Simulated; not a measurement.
Task: The mean radii <r> (bohr) of the occupied orbitals of an atom or ion are listed with their occupations. Calculated with a radial shooting solver on a logarithmic mesh with Libxc functionals: non-relativistic Kohn-Sham, LB94 model potential, spin-polarised, spherical densities, point nucleus.

| orbital | occ. | <r> |
|---|---|---|
| 1s down | 1 | 0.01621 |
| 1s up | 1 | 0.01621 |
| 2s up | 1 | 0.06579 |
| 2s down | 1 | 0.06584 |
| 2p up | 1 | 0.05512 |

Name the element and its charge. Open shells, if any, are filled with parallel spins first.

Result: Z = 93, neptunium, charge +88: Np88+ in [He] 2s2 2p1. The 1s radius gives Z: for a bare nucleus <r> = 1.5/Z, 0.01613 bohr for Z = 93, and screening makes it slightly larger (0.01621 here). The occupations add up to 5, and the charge is Z minus that.

Cost: the calculation behind this needed 0.1 s of wall time on one thread (processor not recorded).
